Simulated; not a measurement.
**Cost against result**

Saddle point of CH11NOSi, singlet (CH₆Si ([CH3][SiH3]) + H₂O + NH₃ → CH₇NSi ([CH3][SiH2][NH2]) + H₂O + H₂; bonds formed: Si1–N7, H2–H8, H6–O9; bonds broken: Si1–H2, H6–N7, H8–O9), PBE0-D4/def2-TZVP structure:

| atom | x (Å) | y (Å) | z (Å) |
| --- | --- | --- | --- |
| Si1 | -0.4171 | -0.9791 | -0.3577 |
| H2 | 0.2481 | -0.4046 | 1.3582 |
| H3 | -0.7351 | -1.4239 | -1.7756 |
| H4 | -0.2357 | -2.2946 | 0.3067 |
| C5 | -1.8440 | 0.1557 | 0.0469 |
| H6 | 1.3401 | 0.7632 | -0.1617 |
| N7 | 1.1769 | -0.1499 | -0.8745 |
| H8 | 0.6308 | 0.5139 | 1.3054 |
| O9 | 1.1629 | 1.5690 | 0.8944 |
| H10 | -2.6585 | 0.0463 | -0.6719 |
| H11 | -2.2099 | -0.0437 | 1.0556 |
| H12 | -1.4965 | 1.1925 | 0.0344 |
| H13 | 1.9559 | -0.7891 | -0.7442 |
| H14 | 1.1507 | 0.0991 | -1.8582 |
| H15 | 1.9314 | 1.7455 | 1.4422 |

Barriers are electronic and count from the start structure reached by relaxing down the imaginary mode.

Basis: as named in each row; cores frozen in the correlated methods. B3LYP uses VWN-RPA correlation. Extrapolation: Hartree–Fock as exp(−7.88 √X), correlation as X^−2.97.

Times are rough, for one single point on 8 threads of a shared host (Arm Neoverse V1).

The estimate by CCSD(T) at an estimated basis limit (MP2 extrapolated from triple and quadruple zeta, plus CCSD(T) − MP2 in triple zeta) is 181.4 kJ/mol.

```csv
method,basis,time (s),barrier (kJ/mol),method less estimate
HF,STO-3G,under 1,309.2,127.8
PBE-D4,STO-3G,under 1,42.1,-139.3
SPW92,def2-SVP,under 1,72.1,-109.3
B3LYP-D4,6-31G,under 1,151.2,-30.2
PBE-D4,def2-SVP,under 1,123.9,-57.5
PBE0-D4,def2-SVP,under 1,149.4,-32.0
SPW92,def2-TZVPP,under 1,82.9,-98.5
PBE-D4,def2-TZVPP,1,133.2,-48.2
BLYP-D4,def2-TZVPP,1,151.8,-29.6
B3LYP-D4,def2-TZVPP,2,168.2,-13.2
BHLYP-D4,def2-TZVPP,2,194.3,12.9
PBE0-D4,def2-TZVPP,2,154.1,-27.4
CAM-B3LYP-D4,def2-TZVPP,2,173.0,-8.4
wB97M-V,def2-SVP,2,167.2,-14.3
r2SCAN-D4,def2-TZVPP,3,145.0,-36.4
r2SCAN0-D4,def2-TZVPP,3,161.1,-20.3
B2PLYP,def2-TZVPP,4,181.8,0.4
PBE-QIDH,def2-TZVPP,4,171.2,-10.3
RPA on PBE,def2-TZVPP,4,186.3,4.9
CCSD(T),def2-SVP,4,200.2,18.7
wB97X-V,def2-TZVPP,4,178.1,-3.3
B97M-V,def2-TZVPP,6,167.7,-13.8
wB97M-V,def2-TZVPP,6,175.6,-5.8
MP2,def2-QZVPP,18,171.4,-10.1
CCSD(T),def2-TZVPP,150,184.8,3.4
```

All methods are single points on the PBE0-D4 structures.

No T1 diagnostic of these runs exceeds 0.012.

Labels in which every atom is bracketed show which atoms are joined, not bond orders.
